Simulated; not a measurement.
Species: Au2+. Configuration: [Xe] 4f14 5d9 (the NIST ground configuration).

Method: scalar-relativistic Kohn-Sham, LDA (Slater exchange, VWN5 correlation), spin-polarised, spherical densities, finite nucleus; open shells are filled with parallel spins first (spin-orbit coupling, left out, can overturn this in heavy ions); Fermi nuclear charge, rms radius 5.4371 fm; computed with a radial shooting solver on a logarithmic mesh with Libxc functionals.

Energy parts (eV):
part                       energy
total                  -516908.02
kinetic                 577869.65
electron-nucleus      -1284493.64
Hartree                 199270.58
exchange-correlation     -9554.60

Orbitals (lengths in bohr, moments of r in powers of bohr; r(90%) holds 90 % of the orbital's charge):
orbital  occ.  eigenvalue (eV)      <r^2>  r(90%)
1s up       1        -80698.47  0.0003938  0.0309
1s down     1        -80698.47  0.0003938  0.0309
2s up       1        -14258.88   0.006003   0.111
2s down     1        -14258.80   0.006003   0.111
2p up       3        -12339.48   0.005049   0.105
2p down     3        -12339.41   0.005049   0.105
3s up       1        -3381.837    0.03873   0.270
3s down     1        -3381.800    0.03873   0.270
3p up       3        -2824.827    0.03978   0.277
3p down     3        -2824.787    0.03978   0.277
3d up       5        -2227.451    0.03294   0.260
3d down     5        -2227.395    0.03294   0.260
4s up       1        -750.3994     0.1873   0.584
4s down     1        -750.3230     0.1873   0.584
4p up       3        -567.5982     0.2140   0.629
4p down     3        -567.5213     0.2139   0.629
4d up       5        -347.7108     0.2431   0.684
4d down     5        -347.6202     0.2431   0.684
4f up       7        -103.4294     0.3016   0.801
4f down     7        -103.3053     0.3011   0.801
5s up       1        -130.6136     0.9609    1.32
5s down     1        -130.1394     0.9594    1.32
5p up       3         -81.8937      1.290    1.55
5p down     3         -81.3327      1.288    1.55
5d up       5         -27.9192      2.616    2.30
5d down     4         -27.3268      2.636    2.31

The highest occupied level is 5d down at -27.327 eV. Spin moment in Bohr magnetons: 1.

Time and hardware: the calculation behind this took 0.28 s (wall time) on one thread (processor not recorded).
